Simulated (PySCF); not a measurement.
C4H5Cl, SMILES C1C(=CC1)Cl. Atoms are numbered in the order given.

```xyz
10

Cl     0.0093    -1.7866     0.0000
C     -0.0610    -0.0632     0.0000
C     -1.0739     0.8344     0.0000
C     -0.1069     2.0083     0.0000
C      1.0562     0.9533     0.0000
H     -2.1695     0.7545     0.0000
H     -0.1374     2.6549    -0.9027
H     -0.1374     2.6549     0.9027
H      1.7001     0.9556    -0.9039
H      1.7001     0.9556     0.9039
```
Charge 0, spin multiplicity 1.

Coordinates come from a PBE-D3(BJ)/def2-SVP optimisation.

Calculation: PySCF with CAM-B3LYP/def2-TZVP.

ESP charges are fitted to the potential on shells at 1.4 to 2.0 van der Waals radii. Atomic charges (e):

| atom | meta-Löwdin | IAO | Löwdin | ESP fit | Mulliken |
|---|---|---|---|---|---|
| Cl1 | -0.04 | -0.02 | 0.38 | -0.10 | -0.08 |
| C2 | 0.00 | -0.02 | -0.48 | 0.08 | -0.01 |
| C3 | -0.15 | -0.17 | -0.14 | -0.18 | -0.15 |
| C4 | -0.18 | ? | -0.22 | -0.11 | -0.16 |
| C5 | -0.20 | -0.25 | -0.21 | -0.24 | -0.18 |
| H6 | 0.12 | ? | 0.13 | 0.15 | 0.14 |
| H7 | 0.11 | ? | 0.13 | 0.09 | 0.11 |
| H8 | 0.11 | ? | 0.13 | 0.09 | 0.11 |
| H9 | 0.11 | ? | 0.14 | 0.12 | 0.12 |
| H10 | 0.11 | ? | 0.14 | 0.12 | 0.12 |

**Question.** Some entries are withheld; supply them. (An estimate is asked for; the answer gives what the named calculation found.)

**Answer.** 
- C4, IAO: -0.24
- H6, IAO: 0.15
- H7, IAO: 0.13
- H8, IAO: 0.13
- H9, IAO: 0.14
- H10, IAO: 0.14

**Question.** Give the Mayer and Wiberg (Löwdin basis) orders of the bonds. (The exact figures need the calculation; the answer reports its results.)

**Answer.** 
```tsv
bond	Mayer	Wiberg
Cl1–C2	1.15	1.75
C2–C3	1.75	1.92
C3–C4	1.01	1.18
C2–C5	1.01	1.19
C4–C5	1.00	1.12
C3–H6	0.96	0.88
C4–H7	0.95	0.87
C4–H8	0.95	0.87
C5–H9	0.95	0.87
C5–H10	0.95	0.87
```
